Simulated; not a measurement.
Saddle point of C₂H₈AlNO, singlet (C₂H₈AlNO ([CH3][N]([CH3])[AlH][OH]) → AlHO ([O][AlH]) + C₂H₇N (CNC) (still joined by a long Al–N bond); bonds formed: N2–H6; bonds broken: O5–H6; bonds weakened to dative contacts: Al1–N2), PBE0-D4/def2-TZVP structure:

Al1  (1.348, 0.041, 1.404)
N2  (-0.075, 0.001, 0.084)
C3  (-0.401, -1.228, -0.621)
C4  (-0.415, 1.192, -0.677)
O5  (0.127, 0.059, 2.511)
H6  (-0.464, 0.025, 1.238)
H7  (2.890, 0.045, 1.093)
H8  (-0.241, -2.087, 0.036)
H9  (0.216, -1.356, -1.517)
H10  (-1.452, -1.232, -0.929)
H11  (-0.266, 2.082, -0.061)
H12  (0.200, 1.286, -1.578)
H13  (-1.467, 1.170, -0.984)
(Å)

Energies are electronic, without zero-point energy. Barriers and step energies count from the start structure reached by relaxing down the imaginary mode; all methods use the PBE0-D4 structures, on which another method's saddle can fall below an end. Computed with an electronic-structure code (basis: def2-TZVPP, with def2-QZVPP for the basis limit); correlated methods freeze the cores. B3LYP uses VWN-RPA correlation. Extrapolation: Hartree–Fock as exp(−7.88 √X), correlation as X^−2.97.

| method | barrier (eV) | step energy (eV) |
| --- | --- | --- |
| SPW92 | 1.734 | 1.709 |
| PBE-D4 | 1.850 | 1.633 |
| BLYP-D4 | 1.938 | 1.607 |
| r2SCAN-D4 | 2.034 | 1.774 |
| B97M-V | 2.227 | 1.840 |
| PBE0-D4 | ? | 1.839 |
| B3LYP-D4 | ? | 1.785 |
| r2SCAN0-D4 | ? | 1.921 |
| BHLYP-D4 | 2.405 | 1.993 |
| CAM-B3LYP-D4 | 2.198 | 1.864 |
| wB97X-V | 2.202 | 1.860 |
| wB97M-V | 2.187 | 1.841 |
| B2PLYP | 2.129 | 1.754 |
| PBE-QIDH | 2.185 | 1.879 |
| RPA on PBE | 2.105 | 1.697 |
| HF | 2.836 | 2.206 |
| MP2 | 2.088 | 1.752 |
| CCSD | 2.311 | 1.894 |
| CCSD(T) | 2.179 | 1.798 |

(1) Fill in the withheld barriers. (To be estimated.)

The T1 diagnostic stays at or below 0.020.

Results:

(1) The calculation gives: PBE0-D4 2.094; r2SCAN0-D4 2.206; B3LYP-D4 2.132 eV. Each is the energy of the saddle less that of the start structure, by the same method.

For comparison, the barrier by CCSD(T) at an estimated basis limit (MP2 extrapolated from triple and quadruple zeta, plus CCSD(T) − MP2 in triple zeta) is 2.177 eV.

Labels in which every atom is bracketed show which atoms are joined, not bond orders.

For scale, one of the runs: CCSD(T)/def2-TZVPP, 278 basis functions, launched by `dft run in.yaml --threads 8 --pin off --events-out ev --progress --plain --max-ram 19148MiB`. The run took 76 s on 8 CPU threads of a Oxide Virtual Turin-like (shared host), with 7.9 GiB of host memory at its peak.
